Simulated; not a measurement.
Values are calculated unless marked as measured or tabulated.
Task: Species: the americium ion Am31+. Configuration: [Kr] 4d10 4f14 5s1.75 5p2 6s0.25 (fractional occupations, a model configuration). Level of theory: Dirac Kohn-Sham, HCTH/407, spin-unpolarised, spherical densities, finite nucleus; open shells fill j = l - 1/2 first; Fermi nuclear charge, rms radius 5.9048 fm (a radial shooting solver on a logarithmic mesh with Libxc functionals). Some entries of the table are withheld. Estimate them.

orbital,occ.,eigenvalue (eV),<r> (bohr)
1s1/2,2,-125979.0,0.01302
2s1/2,2,-24580.26,(1)
2p1/2,2,-23798.57,0.04332
2p3/2,4,-19302.63,0.05395
3s1/2,2,-6935.483,0.1400
3p1/2,2,(2),(3)
3p3/2,4,(4),(5)
3d3/2,4,-4944.987,0.1291
3d5/2,6,-4735.227,0.1347
4s1/2,2,-2436.103,0.3015
4p1/2,2,(6),0.2986
4p3/2,4,(7),0.3343
4d3/2,4,(8),0.3278
4d5/2,6,(9),0.3381
4f5/2,6,-1313.346,0.3195
4f7/2,8,-1298.796,0.3243
5s1/2,1.75,-1145.401,(10)
5p1/2,2,-1072.987,0.5899
5p3/2,0,-982.3557,0.6427
6s1/2,0.25,-673.3963,0.9655

Result: 
(1) 2s1/2 <r> (bohr): 0.05379
(2) 3p1/2 eigenvalue (eV): -6572.533
(3) 3p1/2 <r> (bohr): 0.1312
(4) 3p3/2 eigenvalue (eV): -5524.031
(5) 3p3/2 <r> (bohr): 0.1502
(6) 4p1/2 eigenvalue (eV): -2268.985
(7) 4p3/2 eigenvalue (eV): -1985.089
(8) 4d3/2 eigenvalue (eV): -1717.680
(9) 4d5/2 eigenvalue (eV): -1665.063
(10) 5s1/2 <r> (bohr): 0.5793

The run behind this took 0.19 s of wall time on one thread of Arm Neoverse N1. The host was shared, so the time is rough.
